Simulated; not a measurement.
**Molecular dynamics of LiBe₁₆**

Input file:

```yaml
accuracy: low
crystal:
  lattice:
    - [-2.29, -3.966396, 0.0]
    - [3.435, -1.983198, 0.0]
    - [0.0, 0.0, 7.17686]
  atoms:
    - { symbol: Be, position: [0.82961849, 0.56446984, -0.04564587] }
    - { symbol: Be, position: [0.58871285, 0.36501163, 0.13300814] }
    - { symbol: Be, position: [0.68411304, 0.46354014, 0.47093601] }
    - { symbol: Be, position: [0.5008652, 0.28740242, 0.76534466] }
    - { symbol: Be, position: [0.46572571, -0.09407884, -0.00062565] }
    - { symbol: Be, position: [0.35845386, 1.18046711, 0.31065729] }
    - { symbol: Be, position: [0.45948461, -0.06656623, 0.52875019] }
    - { symbol: Be, position: [0.2004898, 0.78308673, 0.76462629] }
    - { symbol: Be, position: [0.23663927, 0.40685689, -0.0081526] }
    - { symbol: Be, position: [-0.04711835, 0.29670889, 0.25148268] }
    - { symbol: Be, position: [0.20819672, 0.45348296, 0.51941849] }
    - { symbol: Be, position: [-0.02427435, 0.29374158, 0.73726613] }
    - { symbol: Be, position: [-0.08790177, 0.0518125, -0.01436966] }
    - { symbol: Be, position: [0.70954636, 0.84000013, 0.24513754] }
    - { symbol: Be, position: [-0.01980857, -0.03532144, 0.49447325] }
    - { symbol: Be, position: [0.72727704, 0.80521779, 0.73207622] }
    - { symbol: Li, position: [0.22076249, 0.7178894, 0.2461723] }
basis:
  ecutwfc: 420.0
kpoints:
  mp_grid: { grid: [2, 3, 2] }
hamiltonian:
  xc: pbe
  dispersion: d3bj
scf:
  occupations: { method: fermi_dirac, width: 0.15 }
  lower_state_search: "off"
md:
  timestep: 1.5
  n_steps: 300
  ensemble: nve
  temperature: 2400.0
  initial_velocities: maxwell_boltzmann
  seed: 278380
```

Command:

```bash
$ dft run input.yaml --threads 1 --pin off --max-ram 3072MiB --backend cpu --events-out ev --progress --plain --runs-dir out
```

It starts from a partly relaxed structure (largest force component 0.44 eV/Å).

Output, in part (step lines):

```
md step     0: t =     0.00 fs  T =  2400.0 K  F+E_penalty+E_count = -1690.89218203 eV  E_kin = 4.963584 eV  conserved = -1685.92859807 eV  (7 SCF iters)
[... lines left out ...]
```

The steps, from the saved trajectory:

```tsv
time (fs)	T (K)	potential energy less start (eV)	conserved less start (meV/atom)
0.0	2400	0.000	0.00
15.0	851	3.223	1.13
30.0	1349	2.192	1.00
45.0	1371	2.143	0.92
60.0	1200	2.500	1.05
75.0	1373	2.139	0.88
90.0	1117	2.671	0.99
105.0	1302	2.285	0.82
120.0	983	2.949	1.08
135.0	1195	2.508	0.93
150.0	887	3.150	1.25
165.0	1331	2.224	0.82
180.0	1034	2.841	0.94
195.0	1072	2.764	1.08
210.0	1529	1.813	0.74
225.0	1392	2.096	0.71
240.0	1245	2.405	1.02
255.0	1092	2.724	1.11
270.0	1290	2.310	0.83
285.0	1309	2.275	1.12
300.0	1106	2.699	1.27
315.0	1502	1.868	0.62
330.0	1151	2.600	0.93
345.0	1338	2.211	0.84
360.0	1048	2.816	1.12
375.0	1118	2.671	1.13
390.0	1133	2.641	1.15
405.0	1161	2.579	1.01
420.0	1134	2.637	1.15
435.0	1367	2.154	1.05
450.0	1415	2.051	0.74
```

All steps were run. The conserved energy stayed within 1.7 meV per atom of its start (net change 0.74 meV per atom), so the integration is sound. The temperature averaged 0.52 of the 2400 K drawn at the start: a run that starts near a minimum puts about half its kinetic energy into the potential. A run of 0.45 ps of so small a system gives no equilibrium averages. Limits of this set-up: coarse k mesh, low accuracy level.

Mean squared displacements from the first frame to the last, about the centre of mass: Be 1.09 Å², Li 0.38 Å².

Last frame:

```xyz
17
Lattice="-2.2900 -3.9664 0.0000 3.4350 -1.9832 0.0000 0.0000 0.0000 7.1769" Properties=species:S:1:pos:R:3
Be 0.389 -5.849 -0.640
Be -0.025 -4.508 0.538
Be -1.325 -3.065 3.492
Be 1.371 -2.260 5.263
Be -1.873 -1.241 0.059
Be 3.686 -4.552 1.876
Be -2.189 -1.088 3.499
Be 2.824 -3.602 5.468
Be 0.665 -1.494 0.136
Be 1.115 -0.150 1.936
Be 0.413 -1.268 3.828
Be 1.355 -0.231 5.527
Be 0.931 0.854 0.263
Be 1.470 -4.084 1.912
Be -1.007 0.980 3.668
Be 1.125 -4.531 5.369
Li 2.574 -2.244 1.817
```

Time of the run: 9.2 min on 1 thread of Arm Neoverse V1, with other jobs on the host, peak memory 0.33 GiB.
